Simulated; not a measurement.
Reactions of `CBC=O`.

Program: an electronic-structure code. Geometries: PBE0-D4/def2-TZVP. ΔE: electronic, gas phase. CBS: MP2 limit from def2 TZ/QZ plus the TZ coupled-cluster correction, frozen cores. This one scheme is used for every species, atoms too. Functionals use def2-TZVPP. B3LYP here is the variant with VWN-RPA as its local correlation; programs differ in this. No spin–orbit coupling; open shells (•) take unrestricted orbitals. Spin–orbit coupling would lower the free atoms: a little for B, C, O. Elements past krypton have def2 core potentials. Bonds to I, Te are less sure, by a few kJ/mol each and by 10 to 20 or more in all where they break to atoms, as the def2 sets lack core-valence functions. Each species was taken in one conformer, which may not be the lowest.

```tsv
reaction	r2SCAN-D4 (kJ/mol)	B3LYP-D4 (kJ/mol)	PBE-D4 (kJ/mol)	CCSD(T)/CBS(def2) (kJ/mol)
`CBC=O` + `C1NCS1` → `CN1CSC1` + `BC=O`	64	66	60	65
`CBC=O` + `S=CS` → `O=CSC=S` + `BC`	-8	-4	-8	-1
`CBC=O` + HI → `CBI` + `C=O`	-77	-75	-76	-84
`CBC=O` + H₂Te → `O=CB[TeH]` + CH₄	-80	-76	-82	-82
`CBC=O` → `B1CCO1`	-112	-102	-111	-118
`CBC=O` + `CCS` → `CBSCC` + `C=O`	-103	-100	-103	-105
`CBC=O` → B• + 2 C• + 5 H• + O•	3580	3571	3655	3544
`CBC=O` + H₂ → `BC=O` + CH₄	-15	-14	-15	-14
`CBC=O` + H–F → `CBF` + `C=O`	-154	-155	-145	-150
`CBC=O` + HCl → `O=CBCl` + CH₄	-89	-89	-88	-88
```

Largest T1 diagnostic: 0.021, for `BC=O`.

Wall times of runs on species here (2 to 14 atoms): PBE-D4/def2-TZVPP single point (21 runs), 0.1 to 5.5 s each; PBE0-D4/def2-TZVP vibrational analysis (19 runs), 0.15 s to 5.1 min each. They ran on 2 to 4 threads of various AMD EPYC, Arm Neoverse and Intel Xeon processors (where recorded). Some hosts were shared, so the times are rough. The program was a development build.
